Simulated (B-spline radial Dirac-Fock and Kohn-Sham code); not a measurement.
**Electron momentum distribution of Po⁸¹⁺: Compton profiles**

System: the Po⁸¹⁺ ion in the configuration [He] 2s1.

The computed values come from a radial B-spline solver: the impulse approximation on Dirac-Fock orbitals of the configuration average with a finite nucleus. pz is in atomic units of momentum; subshell profiles are per electron, for a selection of subshells; open shells are spread over both j values by their weights.

| pz | J total | J 1s1/2 | J 2s1/2 |
| --- | --- | --- | --- |
| 0 | 0.04564 | 0.00847 | 0.0287 |
| 1.2 | 0.04549 | 0.00847 | 0.0286 |
| 1.7 | 0.04534 | 0.00846 | 0.0284 |
| 2.4 | 0.04504 | 0.00845 | 0.0281 |
| 3.4 | 0.04445 | 0.00844 | 0.0276 |
| 4.8 | 0.04333 | 0.00840 | 0.0265 |
| 6.9 | 0.04106 | 0.00833 | 0.0244 |
| 9.8 | 0.03712 | 0.00820 | 0.0207 |
| 14 | 0.03078 | 0.00793 | 0.0149 |
| 20 | 0.02271 | 0.00742 | 0.00787 |
| 28 | 0.01588 | 0.00658 | 0.00272 |
| 40 | 0.01126 | 0.00520 | 0.000858 |
| 57 | 0.007659 | 0.00345 | 0.000762 |
| 81 | 0.004109 | 0.00181 | 0.000489 |

J(0) = 0.04564. The 2s1/2 subshell gives the largest part, 63 %.

Mean momentum ⟨p⟩ by subshell (a.u.): 1s1/2 94.7, 2s1/2 35.6.
